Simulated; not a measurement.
Reaction (substitution at a C–Si bond): `C[C@H]1N[Si@H]1C` + `OC(F)[SeH]` → `C[Se]C(O)F` + `CC1N[SiH2]1`

Program: an electronic-structure code. Geometries: PBE0-D4/def2-TZVP. ΔE: electronic, gas phase. CCSD(T)/CBS is the MP2 limit (def2-TZVPP, def2-QZVPP) plus CCSD(T) − MP2 in def2-TZVPP, frozen cores. Functionals use def2-TZVPP. B3LYP here is the variant with VWN-RPA as its local correlation; programs differ in this. For Se outer-core shells are correlated without core-valence functions, which leaves a few kJ/mol of doubt a bond. Scalar relativity is left out up to krypton. One conformer a species, not always the lowest.

```
             level  ΔE (kJ/mol)  difference from CCSD(T)/CBS
            PBE-D4         58.6                          3.0
          B3LYP-D4         56.9                          1.3
           ωB97X-V         56.1                          0.5
           ωB97M-V         58.5                          2.9
            B2PLYP         55.7                          0.1
               PBE         58.4                          2.8
            r2SCAN         61.6                          6.0
             B3LYP         56.8                          1.2
     HF/def2-TZVPP         54.5                         -1.1
    MP2/def2-TZVPP         54.3                         -1.3
SCS-MP2/def2-TZVPP         51.5                         -4.1
CCSD(T)/def2-TZVPP         54.7                         -0.9
     HF/def2-QZVPP         54.2                         -1.4
    MP2/def2-QZVPP         54.7                         -0.9
      HF/CBS(def2)         54.2                         -1.4
    CCSD/CBS(def2)         55.8                          0.2
       CCSD(T)/CBS         55.6                            0
```

Largest T1 diagnostic among the species: 0.012.

CCSD(T)/CBS has its own doubt, a few kJ/mol and more with outer-core shells, so smaller differences from it don't rank the levels.

Wall-clock times of runs on species here (7 to 14 atoms): PBE-D4/def2-TZVPP single point (4 runs), 3.1 to 9 s each; wB97X-V/def2-TZVPP single point (4 runs), 8.5 to 28 s each; MP2/def2-QZVPP single point (4 runs), 31 to 69 s each; CCSD(T)/def2-TZVPP single point (4 runs), 4.1 to 8 min each. They ran on 2 to 4 threads of various AMD EPYC and Arm Neoverse processors. The hosts were shared, so the times are rough. The program was a development build.
